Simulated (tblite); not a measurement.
C₅H₁₀F₂OSi.
Structure used (GFN2-xTB), in Å, numbered top down from 1:
```
atom  x, y, z in Å
C1     1.8818    0.2703   -0.7598
C2     1.1411    0.3509    0.5723
C3     0.5580   -1.0030    0.9917
Si4   -0.9385   -1.4817   -0.0739
C5    -1.8768    0.1923   -0.0869
F6    -2.5732    0.3172    1.1061
C7    -0.9308    1.3893   -0.1941
F8    -0.5848    1.4887   -1.5404
O9     0.1754    1.4107    0.6046
H10    2.7483   -0.3774   -0.6517
H11    2.2172    1.2620   -1.0542
H12    1.2445   -0.1252   -1.5459
H13    1.8486    0.6892    1.3406
H14    1.3536   -1.7456    0.9589
H15    0.2323   -0.9274    2.0319
H16   -1.7998   -2.4613    0.5836
H17   -0.6140   -1.8484   -1.4543
H18   -2.6224    0.2903   -0.8822
H19   -1.4704    2.3185    0.0464
```

Computed with GFN2-xTB (tblite): harmonic, unscaled wavenumbers at the GFN2-xTB geometry, gas phase. Errors from tens to a few hundred cm⁻¹ against measured bands are possible. Modes of hydrogen on silicon can be 10 to 20 % off. One conformer, not necessarily the lowest.

Harmonic wavenumbers (cm⁻¹): 48.5, 111.3, 169.0, 193.4, 241.0, 252.8, 296.8, 345.8, 355.9, 428.5, 484.3, 522.3, 550.1, 572.9, 632.7, 671.2, 742.8, 760.5, 768.6, 798.7, 825.1, 928.5, 936.1, 987.2, 1020.5, 1039.3, 1058.4, 1130.1, 1148.7, 1188.2, 1193.6, 1244.4, 1256.8, 1282.8, 1310.8, 1313.4, 1337.8, 1404.9, 1451.6, 1484.4, 1490.5, 2267.3, 2304.2, 2898.0, 2906.0, 2934.2, 2969.1, 3005.3, 3039.6, 3045.6, 3052.1.

A = 1714, B = 1359, C = 1049 MHz; mass 152.047 u (most abundant isotopes); point group C1, symmetry number 1.

What is the zero-point energy?

Half the sum of the wavenumbers: 31201 cm⁻¹ = 373.24 kJ/mol.

Give the ideal-gas entropy at 400 K and 1 bar in the rigid-rotor, harmonic-oscillator model (classical rotation).

Translation 177.62, rotation 126.11, vibration 155.05: S = 458.8 J/(mol K).

And Cp and H(400 K) − H(0)?

Cp = 212.24 J/(mol K), of which vibrations give 178.99 (their classical limit is 51 R = 424.0); H(400 K) − H(0) = 47.78 kJ/mol without the zero-point energy, 34.48 from vibrations.

How do the functions run with temperature in this model?

```
T (K)  S (J/(mol K))  Cp (J/(mol K))  H − H(0) (kJ/mol)  G − H(0) (kJ/mol)  ln q(vib)
  100          282.9            70.9               4.89             -23.40       1.16
  200          346.8           119.0              14.38             -54.98       3.30
  300          404.3           167.7              28.72             -92.56       5.73
  500          510.3           249.2              70.92            -184.21      10.89
  800          645.2           323.3             157.88            -358.24      18.55
 1000          720.8           354.2             225.80            -495.00      23.34
```

q(vib) and H(0) count from the zero-point level.

Blend soft modes into free rotors: weight 1/[1 + (100 cm⁻¹/ν̃)⁴] for the oscillator and the rest for a rotor with moment μB/(μ + B), μ = h/(8π²ν), B = 10⁻⁴⁴ kg m². What vibrational entropy results?

147.23 J/(mol K) in place of 155.05, which changes −T·S at 400 K by +3.13 kJ/mol.

Hindered rotation and anharmonicity are outside this model. Other conformers, if any are populated, would add a mixing term that is left out. The structure is chiral; the term R ln 2 for an equal mix with its mirror image is left out.

Cost: the GFN2-xTB harmonic vibrations run behind this (19 atoms in its input) took 0.65 s on one thread of Intel Xeon 6975P-C, with a peak memory of 0.18 GiB. The host was shared with other jobs, which can slow a run.
